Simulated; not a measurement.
The numbers below are computed, except where a source is named.
Bk III, configuration [Rn] 5f9. Level of theory: Dirac Kohn-Sham, BLYP, spin-unpolarised, spherical densities, finite nucleus; open shells are shared between the two j in proportion to 2j + 1; Fermi nuclear charge, rms radius 5.82 fm (estimated from 0.836 A^(1/3) + 0.57 fm) (a radial shooting solver on a logarithmic mesh with Libxc functionals).

Unscreened Slater integrals over Kohn-Sham orbitals (eV). Large and small components are both included.

\begin{tabular}{lr}
integral & value \\ \hline
F0(5f7/2,5f7/2) & 19.969 \\
F2(5f7/2,5f7/2) & 9.6900 \\
F4(5f7/2,5f7/2) & 6.2574 \\
F6(5f7/2,5f7/2) & 4.5703 \\
F0(5f7/2,5f5/2) & 20.312 \\
F2(5f7/2,5f5/2) & 9.8756 \\
F4(5f7/2,5f5/2) & 6.3843 \\
G2(5f7/2,5f5/2) & 9.8613 \\
G4(5f7/2,5f5/2) & 6.3770 \\
G6(5f7/2,5f5/2) & 4.6606 \\
F0(5f7/2,6p3/2) & 15.780 \\
F2(5f7/2,6p3/2) & 6.8504 \\
G2(5f7/2,6p3/2) & 4.5701 \\
G4(5f7/2,6p3/2) & 3.3327 \\
F0(5f7/2,6p1/2) & 17.664 \\
G4(5f7/2,6p1/2) & 4.4961 \\
F0(5f5/2,5f5/2) & 20.672 \\
F2(5f5/2,5f5/2) & 10.079 \\
F4(5f5/2,5f5/2) & 6.5255 \\
F0(5f5/2,6p3/2) & 15.937 \\
F2(5f5/2,6p3/2) & 6.7999 \\
G2(5f5/2,6p3/2) & 4.3811 \\
G4(5f5/2,6p3/2) & 3.2191 \\
F0(5f5/2,6p1/2) & 17.884 \\
G2(5f5/2,6p1/2) & 6.1476 \\
F0(6p3/2,6p3/2) & 13.988 \\
F2(6p3/2,6p3/2) & 7.6211 \\
F0(6p3/2,6p1/2) & 15.030 \\
G2(6p3/2,6p1/2) & 7.5706 \\
F0(6p1/2,6p1/2) & 16.459 \\
\end{tabular}

Run time: the run behind this took 0.26 s of wall time on one thread (processor not recorded).
